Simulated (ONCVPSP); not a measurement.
Building the ONCV potential for In (Z = 49) (PBE, scalar-relativistic).

```
Element                 : indium
Generator               : ONCVPSP 4.0.1
Type                    : optimised norm-conserving Vanderbilt (ONCV)
Functional              : PBE
Relativity              : scalar-relativistic
Frozen core             : [Ar] 3d10
Valence charge          : 21
Reference configuration : 4s2 4p6 4d10 5s2 (charge +1)
Partial waves           : 4s+5s: rc 1.15 bohr, ncon 4, nbas 7, qcut 12.9 1/bohr, 3 projectors, debl 2.8 Ha; 4p: rc 1.25 bohr, ncon 3, nbas 8, qcut 9.6 1/bohr, 2 projectors, debl 0.9 Ha; 4d: rc 1.20 bohr, ncon 4, nbas 9, qcut 8.7 1/bohr, 2 projectors, debl 0.6 Ha
Local potential         : polynomial inside 0.75 bohr (lpopt 5, dvloc0 0 Ha)
Core correction         : Teter function fitted to the true core (icmod 2), fcfact 0.4
```

Q: Is a potential produced?

A: No. ONCVPSP 4.0.1 stopped with "ERROR pspot: first pseudo wave function has node, program will stop": the optimised pseudo-wave of the first projector has a node, so the radial equation cannot be inverted for a potential. It happened in the s channel.

Cost: the ONCVPSP run behind this lasted 0.16 s of wall time on one thread (processor not recorded).
